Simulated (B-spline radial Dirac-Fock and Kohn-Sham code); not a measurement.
# Magnetic form factor of the 4d shell of Bk⁵⁸⁺

System: Bk⁵⁸⁺ in the configuration [Kr] 4d3.

Input of the calculation (task.json; shells as n, l, electrons):

```json
{"items": [{
  "Z": 97,
  "q": 58,
  "cfg": [[1, 0, 2], [2, 0, 2], [2, 1, 6], [3, 0, 2], [3, 1, 6], [3, 2, 10], [4, 0, 2], [4, 1, 6], [4, 2, 3]],
  "A": 247,
  "rrms": 5.8153,
  "do": ["scatter"],
  "s": [0.0, 0.05, 0.1, 0.15, 0.2, 0.25, 0.3, 0.35, 0.4, 0.45, 0.5, 0.6, 0.7, 0.8, 0.9, 1.0, 1.1, 1.2, 1.4, 1.6, 1.8, 2.0, 2.5, 3.0, 3.5, 4.0, 5.0, 6.0],
  "pz": [0, 0.1, 0.15, 0.22, 0.32, 0.46, 0.68, 1.0, 1.5, 2.1, 3.1, 4.6, 6.8, 9.9, 15.0, 21.0, 31.0, 46.0, 68.0, 99.0, 150.0],
  "hv_scatter": [5000, 8047.8, 10000, 20000, 30000, 50000, 100000, 200000]
}]}
```

Launch: `python xray_run.py task.json out`

Level of theory: Dirac-Fock orbitals of the configuration average with a finite nucleus; a radial finite-basis atomic code. ⟨j_K⟩ is the integral of the 4d radial density with the spherical Bessel function j_K(4πsr), s = sin θ/λ.

```
s (Å⁻¹)    ⟨j0⟩    ⟨j2⟩    ⟨j4⟩
      0  1.0000  0.0000  0.0000
   0.05  0.9983  0.0007  0.0000
    0.1  0.9932  0.0027  0.0000
   0.15  0.9848  0.0061  0.0000
    0.2  0.9730  0.0107  0.0000
   0.25  0.9582  0.0166  0.0001
    0.3  0.9402  0.0236  0.0002
   0.35  0.9194  0.0317  0.0004
    0.4  0.8959  0.0408  0.0006
   0.45  0.8699  0.0507  0.0010
    0.5  0.8416  0.0613  0.0015
    0.6  0.7792  0.0843  0.0029
    0.7  0.7105  0.1085  0.0052
    0.8  0.6377  0.1330  0.0084
    0.9  0.5630  0.1566  0.0128
      1  0.4883  0.1784  0.0182
    1.1  0.4155  0.1974  0.0248
    1.2  0.3462  0.2131  0.0325
    1.4  0.2232  0.2325  0.0505
    1.6  0.1264  0.2351  0.0705
```

Radial moments of the shell: ⟨r²⟩ = 0.09252, ⟨r⁴⟩ = 0.01246, ⟨r⁶⟩ = 0.002186 in powers of bohr.
